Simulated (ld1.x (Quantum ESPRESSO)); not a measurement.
Values are calculated unless marked as measured or tabulated.
## Hardness and transferability of assorted potentials

Generated with ld1.x 7.5 (TM, RRKJ, ultrasoft, PAW), atompaw 4.2 or ONCVPSP 4.0.1. The cutoff is in Ry: for ld1.x and atompaw files where the sum of valence levels is converged to 10 mRy in a Bessel basis, for ONCV files where the hardest occupied wave has 1 mHa per electron of residual kinetic energy. The error is the largest all-electron minus pseudo excitation energy over each file’s own four to seven test configurations (ionisations up to +4, promotions, holes and added fractions of an electron), all of which were solved. The labels leave out finer settings (local radius, basis sizes, second energies), which also bear on the numbers. Spin-polarised tests are not counted. The rows are a selection from randomly drawn settings: files with unsolved tests, undetermined cutoffs or missed reference levels are left out.

| element | potential | cutoff (Ry) | largest error (meV) | bound ghosts |
| --- | --- | --- | --- | --- |
| C | TM, PBE, non-relativistic, rc 0.90/2.15/1.85 (spd), local smoothed, core correction yes, reference 2s2 2p2 | 45 | +634 | none |
| Ne | ultrasoft, BP86, non-relativistic, rc 0.80/1.45/1.45 (spd), local smoothed, core correction yes, reference 2s2 2p5 | 40 | +1576 | none |
| V | TM semilocal, LDA (PZ), scalar-relativistic, rc 1.20/0.95/2.05 (spd), local d, core correction yes, reference 3s2 3p6 3d3 4s0 4p0 | 100 | +591 | none |
| At | TM, revPBE, scalar-relativistic, rc 1.75/1.90/1.80 (spd), local s, core correction yes, reference 5d10 6s2 6p5 | 70 | -274 | none |

(1) Fill in the row for Rb: TM, LDA (PZ), scalar-relativistic, rc 1.70/2.20/3.00 (spd), local d, core correction yes, reference 4s2 4p6 4d0 5s0 5p0.

(2) Fill in the row for Zn: PAW, LDA (PZ), scalar-relativistic, rc 2.25/2.15/2.50 (spd), local smoothed, core correction yes, reference 4s1 4p1.

(3) Fill in the row for Mo: TM, BLYP, non-relativistic, rc 1.32/1.44/1.76/1.32 (spdf), local smoothed, core correction no, reference 4s2 4p6 4d5 5s0 5p0.

Answers

(1) cutoff 40 Ry, largest error -29 meV, bound ghosts: none.

(2) cutoff 6 Ry, largest error -89 meV, bound ghosts: none.

(3) cutoff 90 Ry, largest error +314 meV, bound ghosts: none.

Run times: 7 timed runs behind this took 0.59 to 2.9 s of wall time each (median 1.3 s), on one thread (processor not recorded).
